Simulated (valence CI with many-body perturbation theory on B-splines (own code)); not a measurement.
Ra55+: electric-dipole lines

Computed by relativistic CI+MBPT: five valence electrons over a frozen Dirac-Fock core [Ar] 3d10, a basis of 11 s, 11 p, 10 d, 8 f, 5 g, 2 h functions for each j, with the one-electron correlation potential Σ1 (screened to all orders), the two-electron term Σ2, the three-electron term Σ3, Breit, model QED; selected single and double excitations, second order for the rest, scaled by the run's own slope (own B-spline code, finite nucleus).

No measured spectrum was set against this ion. As an estimate, large intervals hold to a few tenths of a per cent, small ones and those within an open d or f shell to about a per cent. Among the levels kept, up to 2100 cm⁻¹ of a level comes from second order outside the variational space, and about a tenth of that is noise between levels of different J, which matters for small intervals.

Lines 101 to 150 of 578 in falling wavelength, among levels below 930.84 eV, chosen from the strongest by gf and those to the six lowest levels. Wavelengths and rates use the calculated energies. Electric multipoles are in the length gauge, E1 and E2 with the static RPA response of the core. Weak lines are less certain than strong ones. Lines between different terms over intervals too small for the method are left out, as are lines whose strength nearly cancels. The highest levels of a list are the least certain.

Levels are named by their leading jj configuration (3d3/2^4 stands for four electrons in 3d with j = 3/2), which in mixed levels can hold well under half, so a name can repeat and another be missing. Letters in brackets count levels of one name in rising energy.

| λ vac (nm) | Upper | Lower | A (s⁻¹) | S (a.u.) with core polarisation | S without |
| --- | --- | --- | --- | --- | --- |
| 6.872 | (4s 4p1/2^2 4d3/2^2) J=3/2 | (4s 4p1/2^2 4p3/2 4d3/2) J=5/2 [b] | 3.52e+10 | 2.25e-02 | 2.37e-02 |
| 6.560 | (4s^2 4p1/2 4p3/2 4d3/2) J=3/2 [a] | (4s^2 4p1/2 4p3/2^2) J=1/2 | 7.60e+09 | 4.24e-03 | 4.43e-03 |
| 6.556 | (4s^2 4p1/2 4p3/2 4d3/2) J=1/2 [a] | (4s^2 4p1/2 4p3/2^2) J=1/2 | 6.92e+09 | 1.93e-03 | 2.02e-03 |
| 6.297 | (4s^2 4p1/2 4p3/2 4d3/2) J=5/2 [a] | (4s^2 4p1/2 4p3/2^2) J=5/2 | 1.89e+10 | 1.40e-02 | 1.47e-02 |
| 6.266 | (4s^2 4p1/2 4p3/2 4d3/2) J=3/2 [a] | (4s^2 4p1/2 4p3/2^2) J=5/2 | 2.12e+10 | 1.03e-02 | 1.08e-02 |
| 6.115 | (4s 4p1/2^2 4p3/2 4d3/2) J=3/2 [a] | (4s 4p1/2^2 4p3/2^2) J=5/2 | 4.32e+10 | 1.95e-02 | 2.04e-02 |
| 6.076 | (4s^2 4p1/2 4p3/2 4d3/2) J=7/2 | (4s^2 4p1/2 4p3/2^2) J=5/2 | 3.71e+09 | 3.28e-03 | 3.44e-03 |
| 6.055 | (4s^2 4p1/2 4p3/2 4d3/2) J=3/2 [a] | (4s^2 4p1/2 4p3/2^2) J=3/2 | 1.23e+10 | 5.39e-03 | 5.64e-03 |
| 6.053 | (4s^2 4p1/2 4p3/2 4d3/2) J=1/2 [a] | (4s^2 4p1/2 4p3/2^2) J=3/2 | 1.48e+10 | 3.23e-03 | 3.38e-03 |
| 6.046 | (4s^2 4p1/2^2 4d3/2) J=3/2 | (4s^2 4p1/2^2 4p3/2) J=3/2 | 3.64e+10 | 1.59e-02 | 1.66e-02 |
| 5.984 | (4s 4p1/2^2 4d3/2 4d5/2) J=7/2 [b] | (4s 4p1/2^2 4p3/2 4d5/2) J=7/2 [a] | 3.13e+10 | 2.65e-02 | 2.77e-02 |
| 5.943 | (4s^2 4p1/2 4d3/2 4d5/2) J=9/2 | (4s^2 4p1/2 4p3/2 4d5/2) J=9/2 | 3.57e+10 | 3.70e-02 | 3.87e-02 |
| 5.793 | (4s 4p1/2^2 4d3/2 4d5/2) J=7/2 [a] | (4s 4p1/2^2 4p3/2 4d5/2) J=9/2 | 2.48e+10 | 1.91e-02 | 2.00e-02 |
| 5.740 | (4s^2 4p1/2 4d3/2 4f5/2) J=9/2 | (4s^2 4p1/2 4d3/2 4d5/2) J=9/2 | 3.02e+10 | 2.82e-02 | 2.95e-02 |
| 5.726 | (4s^2 4p1/2 4p3/2 4d3/2) J=3/2 [b] | (4s^2 4p1/2 4p3/2^2) J=1/2 | 4.24e+09 | 1.57e-03 | 1.65e-03 |
| 5.696 | (4s^2 4p1/2 4p3/2 4d3/2) J=1/2 [b] | (4s^2 4p1/2 4p3/2^2) J=1/2 | 1.16e+09 | 2.11e-04 | 2.17e-04 |
| 5.639 | (4s 4p1/2^2 4d3/2 4d5/2) J=9/2 | (4s 4p1/2^2 4p3/2 4d5/2) J=9/2 | 5.60e+10 | 4.96e-02 | 5.19e-02 |
| 5.561 | (4s^2 4p1/2 4p3/2 4d3/2) J=5/2 [b] | (4s^2 4p1/2 4p3/2^2) J=5/2 | 5.05e+09 | 2.57e-03 | 2.70e-03 |
| 5.500 | (4s^2 4p1/2 4p3/2 4d3/2) J=3/2 [b] | (4s^2 4p1/2 4p3/2^2) J=5/2 | 4.22e+09 | 1.39e-03 | 1.43e-03 |
| 5.490 | (4s^2 4p1/2^2 4f5/2) J=5/2 | (4s^2 4p1/2^2 4d5/2) J=5/2 | 1.53e+10 | 7.49e-03 | 7.81e-03 |
| 5.395 | (4s^2 4p1/2 4p3/2 4d3/2) J=5/2 [b] | (4s^2 4p1/2 4p3/2^2) J=3/2 | 3.23e+08 | 1.50e-04 | 1.56e-04 |
| 5.346 | (4s^2 4p1/2 4p3/2 4f7/2) J=5/2 [a] | (4s^2 4p1/2 4p3/2 4d5/2) J=5/2 [b] | 3.85e+10 | 1.74e-02 | 1.81e-02 |
| 5.338 | (4s^2 4p1/2 4p3/2 4d3/2) J=3/2 [b] | (4s^2 4p1/2 4p3/2^2) J=3/2 | 1.15e+09 | 3.45e-04 | 3.57e-04 |
| 5.333 | (4s^2 4p1/2 4p3/2 4f7/2) J=7/2 [b] | (4s^2 4p1/2 4p3/2 4d5/2) J=7/2 [b] | 4.31e+10 | 2.58e-02 | 2.69e-02 |
| 5.312 | (4s^2 4p1/2 4p3/2 4d3/2) J=1/2 [b] | (4s^2 4p1/2 4p3/2^2) J=3/2 | 2.87e+10 | 4.25e-03 | 4.45e-03 |
| 5.285 | (4s 4p1/2^2 4p3/2 4f7/2) J=3/2 | (4s 4p1/2^2 4p3/2 4d5/2) J=1/2 | 1.11e+11 | 3.22e-02 | 3.35e-02 |
| 5.258 | (4s^2 4p1/2 4p3/2 4f7/2) J=3/2 | (4s^2 4p1/2 4p3/2 4d5/2) J=1/2 | 5.94e+10 | 1.71e-02 | 1.77e-02 |
| 5.254 | (4s 4p1/2^2 4p3/2 4f7/2) J=7/2 [a] | (4s 4p1/2^2 4p3/2 4d5/2) J=7/2 [a] | 5.72e+10 | 3.28e-02 | 3.41e-02 |
| 5.228 | (4s^2 4p1/2 4p3/2 4f7/2) J=5/2 [b] | (4s^2 4p1/2 4p3/2 4d5/2) J=3/2 [b] | 8.34e+10 | 3.53e-02 | 3.67e-02 |
| 5.108 | (4s 4p1/2^2 4p3/2 4f7/2) J=5/2 [a] | (4s 4p1/2^2 4p3/2 4d5/2) J=3/2 [a] | 1.50e+11 | 5.91e-02 | 6.15e-02 |
| 5.105 | (4s 4p1/2^2 4p3/2 4f7/2) J=7/2 [a] | (4s 4p1/2^2 4p3/2 4d5/2) J=5/2 [a] | 1.48e+11 | 7.79e-02 | 8.11e-02 |
| 5.087 | (4s^2 4p1/2^2 4f7/2) J=7/2 | (4s^2 4p1/2^2 4d5/2) J=5/2 | 2.96e+11 | 1.54e-01 | 1.60e-01 |
| 5.065 | (4s 4p1/2^2 4p3/2 4f7/2) J=7/2 [b] | (4s 4p1/2^2 4p3/2 4d5/2) J=7/2 [b] | 8.20e+10 | 4.21e-02 | 4.39e-02 |
| 5.031 | (4s 4p1/2^2 4p3/2 4f7/2) J=9/2 [b] | (4s 4p1/2^2 4p3/2 4d5/2) J=7/2 [b] | 1.35e+11 | 8.51e-02 | 8.86e-02 |
| 5.029 | (4s^2 4p1/2 4p3/2 4d5/2) J=3/2 [a] | (4s^2 4p1/2 4p3/2^2) J=1/2 | 3.57e+09 | 8.97e-04 | 9.38e-04 |
| 5.016 | (4s^2 4p1/2 4p3/2 4d5/2) J=7/2 [a] | (4s^2 4p1/2 4p3/2^2) J=5/2 | 1.58e+09 | 7.88e-04 | 8.24e-04 |
| 5.015 | (4s^2 4p1/2 4p3/2 4f7/2) J=7/2 [b] | (4s^2 4p1/2 4p3/2 4d5/2) J=5/2 [a] | 2.46e+11 | 1.22e-01 | 1.28e-01 |
| 5.001 | (4s^2 4p1/2 4p3/2 4f7/2) J=5/2 [a] | (4s^2 4p1/2 4p3/2 4d5/2) J=3/2 [a] | 3.16e+11 | 1.17e-01 | 1.22e-01 |
| 4.993 | (4s 4p1/2^2 4d3/2 4d5/2) J=7/2 [b] | (4s 4p1/2^2 4p3/2 4d3/2) J=5/2 [b] | 1.26e+11 | 6.19e-02 | 6.47e-02 |
| 4.990 | (4s 4p1/2^2 4p3/2 4f7/2) J=3/2 | (4s 4p1/2^2 4p3/2 4d5/2) J=3/2 [a] | 2.07e+11 | 5.08e-02 | 5.30e-02 |
| 4.989 | (4s^2 4p1/2 4p3/2 4f7/2) J=7/2 [a] | (4s^2 4p1/2 4p3/2 4d5/2) J=7/2 [a] | 6.61e+10 | 3.24e-02 | 3.38e-02 |
| 4.978 | (4s 4p1/2^2 4p3/2 4d5/2) J=3/2 [a] | (4s 4p1/2^2 4p3/2^2) J=3/2 | 1.80e+11 | 4.39e-02 | 4.59e-02 |
| 4.951 | (4s 4p1/2^2 4p3/2 4f7/2) J=5/2 [a] | (4s 4p1/2^2 4p3/2 4d5/2) J=5/2 [a] | 1.36e+11 | 4.90e-02 | 5.12e-02 |
| 4.942 | (4s 4p1/2^2 4d3/2 4d5/2) J=5/2 [b] | (4s 4p1/2^2 4p3/2 4d3/2) J=5/2 [b] | 9.57e+10 | 3.42e-02 | 3.57e-02 |
| 4.931 | (4s^2 4p1/2 4p3/2 4f7/2) J=9/2 [b] | (4s^2 4p1/2 4p3/2 4d5/2) J=9/2 | 1.62e+11 | 9.56e-02 | 1.00e-01 |
| 4.929 | (4s^2 4p1/2 4p3/2 4f7/2) J=11/2 | (4s^2 4p1/2 4p3/2 4d5/2) J=9/2 | 3.64e+11 | 2.58e-01 | 2.69e-01 |
| 4.921 | (4s 4p1/2^2 4p3/2 4f5/2) J=7/2 [b] | (4s 4p1/2^2 4p3/2 4d5/2) J=5/2 [a] | 4.68e+10 | 2.20e-02 | 2.29e-02 |
| 4.919 | (4s 4p1/2^2 4d5/2^2) J=5/2 | (4s 4p1/2^2 4p3/2 4d5/2) J=3/2 [b] | 4.09e+11 | 1.44e-01 | 1.50e-01 |
| 4.916 | (4s 4p1/2^2 4d3/2 4d5/2) J=3/2 [b] | (4s 4p1/2^2 4p3/2 4d3/2) J=1/2 [b] | 7.28e+10 | 1.71e-02 | 1.79e-02 |
| 4.896 | (4s 4p1/2^2 4p3/2 4f7/2) J=11/2 | (4s 4p1/2^2 4p3/2 4d5/2) J=9/2 | 3.52e+11 | 2.44e-01 | 2.55e-01 |

Time and hardware: a run of the calculation behind this took 5.4 min (wall time) on one thread of Arm Neoverse V1. The host was shared with other jobs.
